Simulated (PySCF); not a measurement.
Computed shifts of a molecule C3H6BFO2, PBE/pcSseg-1 (PySCF), GIAO, gas phase, equivalent atoms averaged, in ppm (number of nuclei): ¹³C: 131.1 (1), 75.4 (1), 23.3 (1). ¹⁹F: -151.9 (1). ¹H: 5.98 (1), 4.89 (1), 4.52 (1), 1.50 (3). References: ¹³C against TMS (σ = 182.0 ppm); ¹⁹F against CFCl3 (σ = 133.6 ppm); ¹⁷O against H2O (σ = 334.3 ppm); ¹¹B against BF3 (σ = 83.9 ppm); ¹H against TMS (σ = 31.49 ppm), references at their B3LYP-D3(BJ)/def2-TZVP geometries, non-relativistic. Coordinates come from a PBE0-D3(BJ)/def2-SVP optimisation. One conformer was computed; it need not be the lowest.

Problem. Identify the compound among the candidates.
A) C[C@@H](F)B1OCO1
B) C[C@]1(F)OCB1O
C) OB1C[C@H](F)CO1
D) C/C=C(\F)B(O)O

Solution. B, C[C@]1(F)OCB1O
